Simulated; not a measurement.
Trial structure: [InHCl3]−, start shape: square planar, trans Cl/Cl, Cl/H.

```xyz
5

In     0.1364     0.0000     0.0000
H      1.7980     0.0000     0.0000
Cl     0.1364     2.3436     0.0000
Cl    -2.2072     0.0000     0.0000
Cl     0.1364    -2.3436     0.0000
```
Charge -1, spin multiplicity 1.

Level of theory: PBE0-D3(BJ)/def2-TZVPD with def2 ECPs, restricted.

After 6 energy evaluations the energy has fallen by 7.89 kcal/mol and the intended bonds are there, in a shape that is square planar, trans Cl/Cl, Cl/H. The end point (C2v): first-order saddle, 150i cm⁻¹. The lowest imaginary mode moves mainly H2. The symmetry of the start probably held the run here.
Pushed off the saddle, the structure relaxes by a further 27.8 kcal/mol and now the bonds are those of the previous point, in a shape that is tetrahedral (now against before: Cl–In 2.41 against 2.38/2.52 Å; sorted bond angles differing by up to 73°). The end point (C3v): minimum.

Final distances In1–H2 1.728 Å, In1–Cl3 2.407 Å, In1–Cl4 2.408 Å, In1–Cl5 2.407 Å; angles at In1 106, 106, 106, 112, 113, 113°.

Bonds are judged by distance (1.2 times the sum of covalent radii, 1.32 for bridging hydrogen, 1.5 where pieces are held stiffly; atoms across a flat four-ring of two O, N, S or halogen bridges, and doubly bridged s-block atoms, are not joined).
